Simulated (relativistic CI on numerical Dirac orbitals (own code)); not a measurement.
# Ds⁵²⁺: q coefficients and field-shift factors

These numbers are calculated, not measured: Dirac-Coulomb-Breit CI, separate exchange-only KLI orbitals for each configuration, derivatives by finite differences, unscaled Slater integrals, QED left out (own radial code, finite nucleus).

CI space (outside the closed core [Ar] 3d10 4s2): 4p6.4d10.4f12, 4p6.4d9.4f13, 4p6.4d10.4f11.5s, 4p6.4d8.4f14, 4p6.4d10.4f10.5s2, 4p5.4d10.4f13, 4p6.4d10.4f11.5p, 4p6.4d10.4f11.5d. Levels of other configurations are missing.

With x = (α/α₀)² − 1 an excitation energy changes as ω = ω₀ + qx; K = 2q/ω₀ is the relative enhancement. Terms are leading LS components, so labels can repeat. The field-shift factor is F = δν/δ⟨r²⟩ for the transition from the lowest level.

Lowest level 4p6.4d10.4f12 3H_6.

```
                 Level  ω₀ (cm⁻¹)    q (cm⁻¹)        K  F (GHz/fm²)
    4p6.4d10.4f12 3F_4      16110      -536.1  -0.0665        0.687
    4p6.4d10.4f12 1D_2      81628        3502   0.0858         6.09
    4p6.4d10.4f12 3P_0     188323       11220    0.119         16.1
    4p6.4d10.4f12 3H_5     269855      255100     1.89         89.9
    4p6.4d10.4f12 1G_4     291126      256100     1.76         91.5
    4p6.4d10.4f12 3F_3     297151      257600     1.73         92.2
    4p6.4d10.4f12 3P_2     354786      258800     1.46         96.5
    4p6.4d10.4f12 1I_6     367110      247700     1.35         94.9
    4p6.4d10.4f12 3P_1     393965      260400     1.32         99.3
    4p6.4d10.4f12 3H_4     558505      512100     1.83          182
    4p6.4d10.4f12 3F_2     613988      510900     1.66          185
    4p6.4d10.4f12 1S_0     749247      508400     1.36          194
4p6.4d10.4f11.5s 5I°_8    3412281  -4.858e+06    -2.85        30200
4p6.4d10.4f11.5s 3I°_7    3436366  -4.843e+06    -2.82        30100
4p6.4d10.4f11.5s 3G°_5    3466413  -4.856e+06     -2.8        30100
4p6.4d10.4f11.5s 3F°_4    3480144  -4.846e+06    -2.79        30100
4p6.4d10.4f11.5s 3H°_6    3486211  -4.854e+06    -2.78        30200
4p6.4d10.4f11.5s 3G°_5    3502182  -4.842e+06    -2.77        30100
4p6.4d10.4f11.5s 3P°_2    3503986   -4.85e+06    -2.77        30100
4p6.4d10.4f11.5s 3D°_1    3510356  -4.847e+06    -2.76        30100
4p6.4d10.4f11.5s 3D°_3    3563339  -4.845e+06    -2.72        30100
4p6.4d10.4f11.5s 3D°_2    3572113  -4.839e+06    -2.71        30100
4p6.4d10.4f11.5s 3F°_4    3597063   -4.84e+06    -2.69        30200
```

At this charge energies of transitions that change n are usually good to better than 1 %, and those within a shell (Δn = 0) to a few per cent.
